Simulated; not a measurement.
The numbers below are computed, except where a source is named.
Polarisability of neutral hassium, [Rn] 5f14 6d6 7s2, at imaginary frequency. Level of theory: scalar-relativistic Kohn-Sham, exchange-only LDA, spin-unpolarised, spherical densities, finite nucleus; Fermi nuclear charge, rms radius 5.97 fm (estimated from 0.836 A^(1/3) + 0.57 fm) (a radial shooting solver on a logarithmic mesh with Libxc functionals). Response by self-consistent Sternheimer equations with the Hartree and adiabatic exchange-only LDA kernel, the relativistic mass of each level held fixed and spin-orbit coupling left out.

| w (hartree) | alpha1(iw) (bohr^3) |
|---|---|
| 0.00266 | 49.73 |
| 0.0143 | 49.57 |
| 0.0360 | 48.74 |
| 0.0697 | 46.35 |
| 0.118 | 41.72 |
| 0.186 | 35.07 |
| 0.280 | 27.44 |
| 0.413 | 20.09 |
| 0.605 | 13.84 |
| 0.892 | 8.995 |
| 1.35 | 5.471 |
| 2.12 | 3.057 |
| 3.59 | 1.505 |
| 6.94 | 0.5860 |
| 17.5 | 0.1330 |

Static values: alpha1 = 49.73 bohr^3 (7.370 angstrom^3; uncoupled 108.8). C6 = 631.0, triple-dipole C9 = 21200 atomic units. One-pole (London) frequency 4 C6 / (3 alpha1^2) = 0.340 hartree, against 0.155 for minus the highest occupied eigenvalue. Recommended static value: 36 bohr^3 (Schwerdtfeger and Nagle, 2023 table).

Beside tabulated values, note that spin-unpolarised runs miss the spin-polarisation part of the exchange energy of open shells.

Timing: the calculation behind this needed 1.2 s of wall time on one thread (processor not recorded).
